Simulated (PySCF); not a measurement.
From orbital energies to the Hartree-Fock energy

System: C$_{2}$H$_{5}$O (SMILES [CH2-]OC), charge -1, singlet, at a GFN2-xTB geometry. Level: HF/pcseg-1 (PySCF). Sums are taken with unrounded values, so a last digit can differ.

Occupied orbital energies (Eh, each doubly occupied): -20.29562, -11.07529, -10.95894, -1.13301, -0.72738, -0.59232, -0.42926, -0.40787, -0.38924, -0.27747, -0.25012, -0.17465, -0.04130. One-electron energy -365.04702 Eh, nuclear repulsion 75.94803 Eh.

Problem. Work out the total energy, and say why twice the sum of orbital energies isn't the electronic energy.

Solution. Twice the sum of the occupied levels is -93.50493 Eh. It holds the one-electron energy once and the electron-electron energy twice, since each pair is counted from both sides: 2Σε = E1 + 2 E2. So E2 = (-93.50493 - (-365.04702))/2 = 135.77105 Eh, and E = E1 + E2 + E_nuc = -153.32794 Eh. PySCF's converged energy is -153.32794 Eh.
